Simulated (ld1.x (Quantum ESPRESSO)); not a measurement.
## Building the RRKJ potential for Pu (Z = 94) (PBE, scalar-relativistic).

| Quantity | Value |
| --- | --- |
| Element | Pu (Z = 94) |
| Generator | ld1.x (Quantum ESPRESSO) 7.5 |
| Type | norm-conserving RRKJ (Kleinman–Bylander form) |
| Functional | PBE |
| Relativity | scalar-relativistic |
| Frozen core | [Xe] 4f14 5d10 |
| Valence charge | 16 |
| Reference configuration | 5f6 6s2 6p6 6d0 7s2 7p0 |
| Partial waves | 6p (bound): rc 2.15 bohr; 6d (bound, empty): rc 3.90 bohr; 5f (bound): rc 2.48 bohr; 6s (bound): rc 1.85 bohr |
| Local potential | the s channel |
| Core correction | none |
| rho0 | 0.01 |

Occupied shells without a wave of their own: 7s. They enter only through the test configuration that unscreens the potential.

All-electron outer shells of the reference configuration (PBE, scalar-relativistic, ld1.x):

```csv
shell,level (eV),outermost node (bohr),outermost maximum (bohr)
5p,-223.00,0.39,0.67
5d,-105.97,0.41,0.76
6s,-49.01,0.75,1.29
6p,-22.38,0.85,1.56
7s,-3.85,1.69,3.47
5f,-1.97,0.42,0.99
6d,-1.32,1.03,2.48
7p,-0.96,2.19,5.18
```

Q: Does the generator finish with these settings?

A: Yes, a potential is produced.

Q: Estimate the cutoffs (Ry, on a coarse ladder) from which the occupation-weighted sum of valence levels, in a spherical-Bessel basis at the reference potential, stays within 10 and 1 mRy of its value at 400 Ry.

A: 50 Ry and 80 Ry.

Q: What does a ghost test show?

A: No extra level below or beside the all-electron valence levels (p, d, f, s tested).

Q: Which valence shell sets the plane-wave cutoff?

A: 6s: its level needs 70 Ry to come within 1 mRy, against 40 Ry for 7s.

Q: Tests: 5f6 6s2 6p6 6d0 7s1 7p0; 5f6 6s2 6p6 6d0 7s0 7p0; 5f5 6s2 6p6 6d0 7s0 7p0; 5f5 6s2 6p6 6d1 7s2 7p0; 5f6 6s2 6p5 6d0 7s2 7p0; 5f6 6s2 6p6 6d0 7s1 7p1; 5f5 6s2 6p6 6d1 7s1 7p0. Which has the largest error in its energy relative to the reference configuration, and how large is it?

A: 5f5 6s2 6p6 6d0 7s0 7p0, with -1192 meV (all-electron minus pseudo) on +39.71 eV.

Time and hardware: the calculation behind this took 2.5 s of wall time on one thread (processor not recorded).
